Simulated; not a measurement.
Reactions of C₃H₆AlF, SMILES `C[C]([AlH2])=CF`.

Calculated with an electronic-structure code (gas phase, PBE0-D4/def2-TZVP geometries, no zero-point term in ΔE). CCSD(T)/CBS is the MP2 limit (def2-TZVPP, def2-QZVPP) plus CCSD(T) − MP2 in def2-TZVPP, frozen cores. This one scheme is used for every species. Double bonds are as drawn, so ΔE can hold a change between cis and trans. DFT in def2-TZVPP. For Br, Se outer-core shells are correlated without core-valence functions, which leaves a few kJ/mol of doubt a bond. Scalar relativity is left out up to krypton. One conformer a species, not always the lowest.

```json
{"reaction": "`C/[C]([AlH2])=C\\F` + `COB([SiH3])Cl` → `CO[B]([AlH2])[SiH3]` + `C/C(Cl)=C/F`", "ωB97X-V (kJ/mol)": "213", "PBE-D4 (kJ/mol)": "199", "CCSD(T)/CBS(def2) (kJ/mol)": "217"}
{"reaction": "`C/[C]([AlH2])=C\\F` + `BS[SiH3]` → `[AlH2][S][SiH3]` + `B/C(C)=C/F`", "ωB97X-V (kJ/mol)": "-57", "PBE-D4 (kJ/mol)": "-54", "CCSD(T)/CBS(def2) (kJ/mol)": "-58"}
{"reaction": "`C/[C]([AlH2])=C\\F` + `O[SiH](O)O` → `O[SiH](O)[O][AlH2]` + `C/C=C\\F`", "ωB97X-V (kJ/mol)": "-146", "PBE-D4 (kJ/mol)": "-132", "CCSD(T)/CBS(def2) (kJ/mol)": "-148"}
{"reaction": "`C/[C]([AlH2])=C\\F` + `FB([SiH3])Br` → `F[B]([AlH2])[SiH3]` + `C/C(Br)=C\\F`", "ωB97X-V (kJ/mol)": "203", "PBE-D4 (kJ/mol)": "195", "CCSD(T)/CBS(def2) (kJ/mol)": "208"}
{"reaction": "`C/[C]([AlH2])=C\\F` + `NB[Se][SiH3]` → `[AlH2][Se][SiH3]` + `C/C(BN)=C\\F`", "ωB97X-V (kJ/mol)": "-85", "PBE-D4 (kJ/mol)": "-82", "CCSD(T)/CBS(def2) (kJ/mol)": "-86"}
{"reaction": "`C/[C]([AlH2])=C\\F` + `C/C(O)=C/Cl` → `O/[C]([AlH2])=C\\Cl` + `CC(C)=CF`", "ωB97X-V (kJ/mol)": "16", "PBE-D4 (kJ/mol)": "13", "CCSD(T)/CBS(def2) (kJ/mol)": "13"}
{"reaction": "`C/[C]([AlH2])=C\\F` + `CN[SiH](O)O` → `CN(C)[SiH](O)O` + `F/C=[CH]/[AlH2]`", "ωB97X-V (kJ/mol)": "26", "PBE-D4 (kJ/mol)": "28", "CCSD(T)/CBS(def2) (kJ/mol)": "29"}
{"reaction": "`C/[C]([AlH2])=C\\F` + `[AlH2][O][SiH3]` → `[AlH2][O][SiH2][AlH2]` + `C/C=C\\F`", "ωB97X-V (kJ/mol)": "26", "PBE-D4 (kJ/mol)": "16", "CCSD(T)/CBS(def2) (kJ/mol)": "28"}
{"reaction": "`C/[C]([AlH2])=C\\F` + `BN` → `BN/C(C)=C\\F` + `[AlH3]`", "ωB97X-V (kJ/mol)": "57", "PBE-D4 (kJ/mol)": "58", "CCSD(T)/CBS(def2) (kJ/mol)": "61"}
{"reaction": "`C/[C]([AlH2])=C\\F` + `NC(O)=S` → `NC(=S)[O][AlH2]` + `C/C=C\\F`", "ωB97X-V (kJ/mol)": "-90", "PBE-D4 (kJ/mol)": "-81", "CCSD(T)/CBS(def2) (kJ/mol)": "-94"}
```

Largest T1 diagnostic: 0.017, for `NC(=S)[O][AlH2]`.

Wall-clock times of runs on species here (4 to 15 atoms): PBE-D4/def2-TZVPP single point (29 runs), 0.4 to 4.7 s each on 2 to 4 threads, plus one NVIDIA H100 GPU for one of the runs; wB97X-V/def2-TZVPP single point (29 runs), 1.3 to 13 s each on 2 to 4 threads, plus one NVIDIA H100 GPU for one of the runs; PBE0-D4/def2-TZVP relaxation (29 runs), 1.1 to 95 s each on 2 to 4 threads, plus one NVIDIA H100 GPU for 2 of the runs; PBE0-D4/def2-TZVP vibrational analysis (15 runs), 6 s to 2.8 min each on 2 to 4 threads. They ran on various AMD EPYC, Arm Neoverse and Intel Xeon processors (where recorded). Some hosts and some GPUs were shared, and the program was a development build.
